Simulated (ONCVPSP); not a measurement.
# Pseudopotential generation for hafnium (Hf): ONCV, PBEsol, scalar-relativistic.

ONCVPSP 4.0.1 input, shortened (lines: element, Z, core and valence counts, functional; n l f; lmax; l rc ep ncon nbas qcut; lloc lpopt rc5 dvloc0; l nproj debl; icmod fcfact rcfact), PBEsol, scalar-relativistic:

```
  Hf 72.00   11    3  -116133      upf
    1    0    2.00
    2    0    2.00
    2    1    6.00
    3    0    2.00
    3    1    6.00
    3    2   10.00
    4    0    2.00
    4    1    6.00
    4    2   10.00
    4    3   14.00
    5    0    2.00
    5    1    6.00
    5    2    2.00
    6    0    1.00
    2
    0    2.85    0.00    5    8    2.00
    1    1.50    0.00    5   10    5.70
    2    2.95    0.00    4    9    5.90
    4    1    1.05   -1.00
    0    1    1.70
    1    3    0.40
    2    2    1.50
    3    6.00    1.40
```

In the p channel the program set the typed energies aside and used -1.564, 0.250, 0.650 Ha.

All-electron outer shells of the reference configuration (PBEsol, scalar-relativistic, ld1.x):

| shell | level (eV) | outermost node (bohr) | outermost maximum (bohr) |
| --- | --- | --- | --- |
| 5p | -42.55 | 0.60 | 1.16 |
| 4f | -23.81 | – | 0.45 |
| 6s | -11.01 | 1.36 | 2.78 |
| 5d | -9.25 | 0.67 | 1.67 |

Results:

| Item | Value |
| --- | --- |
| Cutoffs needed | 75 Ha and 143 Ha (the cutoffs (Ha) at which the residual kinetic energy of the hardest occupied pseudo-wave falls to 1 and 0.1 mHa per electron) |
| Ghost test | ghosts flagged at negative energy: s at -240.3 eV, p at -11715.5 eV, s at -5.1 eV; no localised positive-energy state flagged; a true bound ghost makes a file unfit for plane-wave use |
| Configuration tests | 3 of 4 tests not solved or not reliable |
| rms error of d²Exc/dni dnj | 5.64 mHa without and 0.75 mHa with the model core |

Generation and tests took about 8.3 s on one core of a shared server CPU.
